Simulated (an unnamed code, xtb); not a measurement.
PBE against PBE0-D3(BJ) for Ge(O)H2, multiplicity 1. Each level is taken at its own relaxed geometries (xtb for GFN1-xTB, GFN2-xTB; the unnamed code for the rest; where no basis is named, def2-TZVP; correlated levels with the program's default frozen cores; DFT functionals carry a dispersion term only where D3 is named; B3LYP without a tag has the VWN-RPA local term).

The structure compared is the lowest at PBE0-D3(BJ) among those that both levels reach and that pass the checks made (modes over 15 cm⁻¹, clear bonding, no singlet with degenerate open orbitals and, where defined, T1 under 0.022 for singlets or 0.03 for open shells and <S²> within 0.1 of the pure value). Its geometry at PBE0-D3(BJ):

```xyz
4

Ge    -0.0078     0.0000     0.0144
O     -0.7835     0.0000     1.4505
H     -0.7366     0.0000    -1.3441
H      1.5279     0.0000    -0.1208
```
Charge 0, spin multiplicity 1.

```csv
quantity,GFN1-xTB,GFN2-xTB,B3LYP/6-31G*,HF/6-31G*,PBE,PBE0-D3(BJ),MP2,PBE − PBE0-D3(BJ)
mean Ge–H bond (Å),1.480,1.525,1.553,1.536,1.556,1.542,1.530,+0.015
mean O–Ge bond (Å),1.619,1.574,1.645,1.610,1.654,1.632,1.646,+0.022
highest mode (cm⁻¹),2242,1817,2076,2256,2036,2129,2204,-93
harmonic zero-point energy (kcal/mol),10.43,9.23,10.25,11.29,9.94,10.46,10.68,-0.51
```

The ab initio and DFT runs are restricted. Only some starts were tried; other isomers or loose complexes may lie lower. Modes are matched by rank, not by symmetry. CCSD(T) was run as well, but none of its ends passes the checks.

PBE0-D3(BJ) is itself an approximate functional, so these are differences between two approximations. Differences are taken before rounding.
Bonds are judged by distance (1.2 times the sum of covalent radii, 1.32 for bridging hydrogen, 1.5 where pieces are held stiffly; atoms across a flat four-ring of two O, N, S or halogen bridges, and doubly bridged s-block atoms, are not joined).
